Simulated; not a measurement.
## Molecular dynamics of WS₂

The input (input.yaml):

```yaml
accuracy: low
crystal:
  lattice:
    - [6.36, 0.0, 0.0]
    - [-3.18, 5.507922, 0.0]
    - [0.0, 0.0, 15.15]
  atoms:
    - { symbol: W, position: [0.0, 0.0, 0.169967] }
    - { symbol: S, position: [0.33333334, 0.16666666, 0.27332267] }
    - { symbol: S, position: [0.33333334, 0.16666666, 0.06661133] }
    - { symbol: W, position: [-2.0e-08, 0.49999998, 0.169967] }
    - { symbol: S, position: [0.33333332, 0.66666664, 0.27332267] }
    - { symbol: S, position: [0.33333332, 0.66666664, 0.06661133] }
    - { symbol: W, position: [0.50000002, 0.0, 0.169967] }
    - { symbol: S, position: [0.83333336, 0.16666666, 0.27332267] }
    - { symbol: S, position: [0.83333336, 0.16666666, 0.06661133] }
    - { symbol: W, position: [0.5, 0.49999998, 0.169967] }
    - { symbol: S, position: [0.83333334, 0.66666664, 0.27332267] }
    - { symbol: S, position: [0.83333334, 0.66666664, 0.06661133] }
basis:
  ecutwfc: 420.0
kpoints:
  mp_grid: { grid: [2, 2, 1] }
hamiltonian:
  xc: pbe
  dispersion: d3bj
  pseudopotentials: { kind: paw, paw: { folder: soft_1 } }
scf:
  occupations: { method: fermi_dirac, width: 0.05 }
  lower_state_search: "off"
md:
  timestep: 2
  n_steps: 160
  ensemble: nvt_nose_hoover
  temperature: 900.0
  initial_velocities: maxwell_boltzmann
  seed: 499802
  nose_hoover: { tau: 100.0, chain_length: 1 }
```

Run as:

```bash
$ dft run input.yaml --threads 1 --pin off --max-ram 3072MiB --backend cpu --events-out ev --progress --plain --runs-dir out
```

It starts from a relaxed structure.

Output, in part (step lines):

```
md step     0: t =     0.00 fs  T =   900.0 K  F+E_penalty+E_count = -48774.04163550 eV  E_kin = 1.279674 eV  conserved = -48772.76196151 eV  (12 SCF iters)
[... lines left out ...]
```

The steps, from the saved trajectory:

| time (fs) | T (K) | potential energy less start (eV) | conserved less start (meV/atom) |
| --- | --- | --- | --- |
| 0 | 900 | 0.000 | 0.00 |
| 10 | 630 | 0.387 | 0.16 |
| 20 | 213 | 0.984 | 0.33 |
| 30 | 169 | 1.052 | 0.32 |
| 40 | 486 | 0.617 | 0.17 |
| 50 | 716 | 0.329 | 0.06 |
| 60 | 507 | 0.674 | 0.16 |
| 70 | 176 | 1.175 | 0.39 |
| 80 | 325 | 0.984 | 0.26 |
| 90 | 677 | 0.547 | 0.11 |
| 100 | 712 | 0.594 | 0.22 |
| 110 | 596 | 0.850 | 0.32 |
| 120 | 604 | 0.925 | 0.31 |
| 130 | 729 | 0.851 | 0.29 |
| 140 | 881 | 0.767 | 0.25 |
| 150 | 882 | 0.912 | 0.20 |
| 160 | 630 | 1.400 | 0.47 |
| 170 | 730 | 1.365 | 0.41 |
| 180 | 1053 | 1.066 | 0.23 |
| 190 | 928 | 1.424 | 0.39 |
| 200 | 573 | 2.060 | 0.61 |
| 210 | 591 | 2.132 | 0.64 |
| 220 | 1149 | 1.498 | 0.47 |
| 230 | 1742 | 0.921 | 0.35 |
| 240 | 1834 | 1.081 | 0.45 |
| 250 | 1487 | 1.795 | 0.64 |
| 260 | 1177 | 2.383 | 0.76 |
| 270 | 1206 | 2.459 | 0.73 |
| 280 | 1421 | 2.271 | 0.68 |
| 290 | 1570 | 2.171 | 0.65 |
| 300 | 1482 | 2.380 | 0.56 |
| 310 | 1075 | 3.009 | 0.82 |
| 320 | 1201 | 2.861 | 0.80 |

All steps were run. The conserved energy stayed within 1 meV per atom of its start (net change 0.8 meV per atom), so the integration is sound. The mean temperature of the second half is 31 % above the set value. A run of 0.32 ps of so small a system gives no equilibrium averages. Limits of this set-up: coarse k mesh, slab without dipole correction, low accuracy level.

Mean squared displacements from the first frame to the last, about the centre of mass: W 0.03 Å², S 0.04 Å².

Last frame:

```xyz
12
Lattice="6.3600 0.0000 0.0000 -3.1800 5.5079 0.0000 0.0000 0.0000 15.1500" Properties=species:S:1:pos:R:3
W 0.102 0.078 2.582
S 1.313 0.938 4.108
S 1.718 0.996 1.042
W -1.547 2.671 2.665
S -0.173 3.457 4.126
S -0.059 3.676 1.070
W 3.066 -0.068 2.693
S 4.557 0.738 4.218
S 4.678 0.913 1.066
W 1.659 2.861 2.345
S 3.113 3.709 4.020
S 3.361 3.735 1.037
```

Run time: 12 min on 1 thread of Arm Neoverse V2, on a shared host, peak memory 0.74 GiB.
